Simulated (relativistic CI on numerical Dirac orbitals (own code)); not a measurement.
Rf74+: q coefficients and field-shift factors

Computed by Dirac-Coulomb-Breit CI, orbitals from a KLI potential per configuration, derivatives by finite differences, unscaled Slater integrals, QED left out (own radial code, finite nucleus).

CI space (outside the closed core [Ar] 3d10): 4s², 4s4p, 4p², 4s4d, 4s4f, 4d², 4p4d, 4f². Levels of other configurations are missing.

With x = (α/α₀)² − 1 an excitation energy changes as ω = ω₀ + qx; K = 2q/ω₀ is the relative enhancement. Terms are leading LS components, so labels can repeat. The field-shift factor is F = δν/δ⟨r²⟩ for the transition from the lowest level.

Lowest level 4s² ¹S0.

```
    Level  ω₀ (cm⁻¹)   q (cm⁻¹)  F (GHz/fm²)
4s4p ³P°0    1367386     431100       -41900
4s4p ³P°1    1479021     459800       -42000
  4p² ³P0    3091560     939000       -84100
4s4p ³P°2    6466002  8.441e+06       -50800
4s4p ¹P°1    6686955  8.419e+06       -50700
  4p² ³P1    8093254  8.902e+06       -93100
  4p² ¹D2    8107455  8.884e+06       -91000
 4s4d ³D1    8653988  8.625e+06       -50600
 4s4d ³D2    8732526  8.652e+06       -52200
 4s4d ³D3    9625093  9.665e+06       -50400
 4s4d ¹D2    9739417   9.67e+06       -51000
4p4d ³F°2   10088690  9.084e+06       -92900
4p4d ³D°1   10332563  9.103e+06       -92900
4p4d ³P°2   11193431  1.014e+07       -92800
4p4d ³F°3   11201907  1.013e+07       -91900
4s4f ³F°2   11831306   9.64e+06       -50200
4s4f ³F°3   11851867  9.665e+06       -50300
4s4f ³F°4   12129333  9.934e+06       -50000
4s4f ¹F°3   12199009  9.966e+06       -51100
  4p² ³P2   13218984  1.687e+07      -102000
  4p² ¹S0   13333009  1.688e+07      -102000
4p4d ³D°2   15286134  1.708e+07      -102000
4p4d ³P°0   15330381  1.708e+07      -102000
```

At this charge energies of transitions that change n are usually good to better than 1 %, and those within a shell (Δn = 0) to a few per cent.

Q: Which transition from the lowest level has the largest |K|?

A: 4s4p ³P°2 at 6466002 cm⁻¹, K = 2.61.
